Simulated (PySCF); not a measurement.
These are PBE0-D3(BJ)/def2-TZVPD (PySCF) values and carry that method's errors. Isolated molecules, 0 K electronic values unless said otherwise. 

Reference species (SMILES): `[SiH3][B-][SiH3]` (lower triplet) (charge -1, multiplicity 3).

The highest occupied spin orbital is -0.17 eV.

Changed species: `N#C[B-][SiH3]` (lower triplet) (X = cyano, multiplicity 3; the reference has X = silyl, multiplicity 3).

Question: Predict the effect on the highest occupied spin orbital.

Answer: the highest occupied spin orbital decreases by 0.19 eV, to -0.36 eV.
